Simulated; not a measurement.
# Nudged elastic band run: BH6NOSn

The input (input.yaml):

```yaml
crystal:
  periodic: [false, false, false]
  atoms:
    - { symbol: B, position_ang: [-0.671426, 1.611247, 0.931083] }
    - { symbol: Sn, position_ang: [0.365463, 0.1895, -0.480673] }
    - { symbol: "N", position_ang: [1.168487, -1.365591, 0.585378] }
    - { symbol: O, position_ang: [-0.893102, -0.468932, -1.913147] }
    - { symbol: H, position_ang: [-1.233612, 2.586934, 0.501535] }
    - { symbol: H, position_ang: [-0.691138, 1.399509, 2.118294] }
    - { symbol: H, position_ang: [1.635923, 0.787063, -1.458509] }
    - { symbol: H, position_ang: [1.556852, -2.110056, 0.00549] }
    - { symbol: H, position_ang: [0.527935, -1.79791, 1.251068] }
    - { symbol: H, position_ang: [-1.682282, -0.882865, -1.537419] }
basis:
  gaussian: { orbitals: def2-SVP }
hamiltonian:
  xc: r2scan
  dispersion: d4
neb:
  order_check: false
  images: 9
  f_tol: 0.03
  max_iterations: 59
  initial_path: idpp
  final_atoms:
    - { symbol: B, position_ang: [-0.63168192, 1.66218115, 0.95653849] }
    - { symbol: Sn, position_ang: [0.25097963, 0.19572058, -0.51072263] }
    - { symbol: "N", position_ang: [0.87059686, -1.57690605, 0.31117785] }
    - { symbol: O, position_ang: [-1.34512249, -0.32413005, -1.61287457] }
    - { symbol: H, position_ang: [-0.60712173, 2.85291846, 0.76731655] }
    - { symbol: H, position_ang: [-1.15554633, 1.24204988, 1.95882025] }
    - { symbol: H, position_ang: [1.51745235, 0.65583165, -1.58446175] }
    - { symbol: H, position_ang: [1.87007966, -1.75957101, 0.23174838] }
    - { symbol: H, position_ang: [0.59819684, -1.72497904, 1.28205465] }
    - { symbol: H, position_ang: [-1.28473287, -1.27421656, -1.79649722] }
```

Command:

```bash
$ dft run input.yaml --threads 2 --pin off --max-ram 3072MiB --backend cpu --events-out ev --progress --plain --runs-dir out
```

Output, in part (warnings, iteration lines, the closing report on the highest movable image, with atoms numbered from 0):

```
NEB end point (image 0): max|allowed force component| = 6.528e-3 eV/Å (the criterion of neb.relax_end_points is 1.000e-2)
NEB end point (image 10): max|allowed force component| = 2.911e-2 eV/Å (the criterion of neb.relax_end_points is 1.000e-2)
NEB iter   1: max|band force component| = 8.496e-1 eV/Å  barrier→ = 0.1041 eV  barrier← = 0.1014 eV  Δτ_max = 0.1524 Å  (317 SCF iters)
NEB iter   2: max|band force component| = 2.235e-1 eV/Å  barrier→ = 0.0502 eV  barrier← = 0.0475 eV  CI = image 5  Δτ_max = 0.1710 Å  (266 SCF iters)
NEB iter   3: max|band force component| = 3.548e-1 eV/Å  barrier→ = 0.0374 eV  barrier← = 0.0347 eV  CI = image 6  Δτ_max = 0.0863 Å  (268 SCF iters)
NEB iter   4: max|band force component| = 3.087e-1 eV/Å  barrier→ = 0.0386 eV  barrier← = 0.0359 eV  CI = image 6  Δτ_max = 0.0518 Å  (271 SCF iters)
NEB iter   5: max|band force component| = 1.357e-1 eV/Å  barrier→ = 0.0350 eV  barrier← = 0.0323 eV  CI = image 6  Δτ_max = 0.0618 Å  (271 SCF iters)
NEB iter   6: max|band force component| = 7.689e-2 eV/Å  barrier→ = 0.0343 eV  barrier← = 0.0317 eV  CI = image 6  Δτ_max = 0.0661 Å  (265 SCF iters)
NEB iter   7: max|band force component| = 5.522e-2 eV/Å  barrier→ = 0.0329 eV  barrier← = 0.0303 eV  CI = image 6  Δτ_max = 0.0844 Å  (265 SCF iters)
NEB iter   8: max|band force component| = 5.120e-2 eV/Å  barrier→ = 0.0322 eV  barrier← = 0.0296 eV  CI = image 6  Δτ_max = 0.0849 Å  (266 SCF iters)
NEB iter   9: max|band force component| = 4.277e-2 eV/Å  barrier→ = 0.0319 eV  barrier← = 0.0292 eV  CI = image 6  Δτ_max = 0.0851 Å  (269 SCF iters)
NEB iter  10: max|band force component| = 5.118e-2 eV/Å  barrier→ = 0.0317 eV  barrier← = 0.0290 eV  CI = image 6  Δτ_max = 0.0427 Å  (262 SCF iters)
NEB iter  11: max|band force component| = 1.642e-1 eV/Å  barrier→ = 0.0316 eV  barrier← = 0.0289 eV  CI = image 6  Δτ_max = 0.0215 Å  (260 SCF iters)
NEB iter  12: max|band force component| = 1.427e-1 eV/Å  barrier→ = 0.0315 eV  barrier← = 0.0289 eV  CI = image 6  Δτ_max = 0.0108 Å  (264 SCF iters)
NEB iter  13: max|band force component| = 6.441e-2 eV/Å  barrier→ = 0.0314 eV  barrier← = 0.0287 eV  CI = image 6  Δτ_max = 0.0215 Å  (262 SCF iters)
NEB iter  14: max|band force component| = 2.496e-2 eV/Å  barrier→ = 0.0314 eV  barrier← = 0.0287 eV  CI = image 6  Δτ_max = 0.0000 Å  (527 SCF iters)
Total energy: -10137.68031360 eV, -372.5528799584 hartree
Atom 0 at    -0.486658     1.739444     0.932344 Å, force     0.000040    -0.001181     0.002286 eV/Å
Atom 1 at     0.247884     0.189805    -0.522329 Å, force    -0.003058    -0.000540    -0.002070 eV/Å
Atom 2 at     0.918837    -1.468116     0.418889 Å, force    -0.002698     0.005337    -0.003746 eV/Å
Atom 3 at    -1.456991    -0.283481    -1.488223 Å, force     0.002299     0.002362     0.002312 eV/Å
Atom 4 at    -0.625139     2.893080     0.614696 Å, force     0.001215     0.001498    -0.000730 eV/Å
Atom 5 at    -0.776607     1.403664     2.053797 Å, force    -0.000842    -0.000074    -0.001029 eV/Å
Atom 6 at     1.453836     0.518214    -1.704599 Å, force    -0.000144     0.000279    -0.000151 eV/Å
Atom 7 at     1.683134    -2.039338     0.077713 Å, force     0.001112    -0.002378     0.002860 eV/Å
Atom 8 at     0.575292    -1.776151     1.321121 Å, force     0.002385    -0.003055     0.001522 eV/Å
Atom 9 at    -1.450488    -1.228221    -1.700309 Å, force    -0.000309    -0.002249    -0.001255 eV/Å
Dipole moment:     0.328931    -0.152653     0.310544 e Å
```

The run converged. Beside the main top the profile has a ripple of under 15 meV (maxima at images 3, 6), which may be a very shallow well or noise. A structure lower than the first end lies on the path between it and the top, so the climb from that side starts below the end, which may itself be a saddle point or a shallow side well. A vibrational analysis at the climbing image gives one clearly imaginary mode, 320i cm⁻¹: a first-order saddle point.

Final band (atoms are numbered from 1 in the order of the input):

```tsv
image	path coordinate (Å)	energy (kJ/mol)	height of N3 over the plane of its neighbours (Å)
0	0.00	0.0	-0.35
1	0.39	-0.2	-0.35
2	0.79	-0.4	-0.34
3	1.18	0.5	-0.32
4	1.58	0.1	-0.32
5	1.98	-1.1	-0.33
6	2.37	3.0	0.03
7	2.53	1.7	0.20
8	2.69	0.4	0.33
9	2.84	0.3	0.34
10	3.00	0.3	0.34
```

Run time: 6.9 min on 2 threads of Arm Neoverse V1 (shared host), peak memory 0.16 GiB.
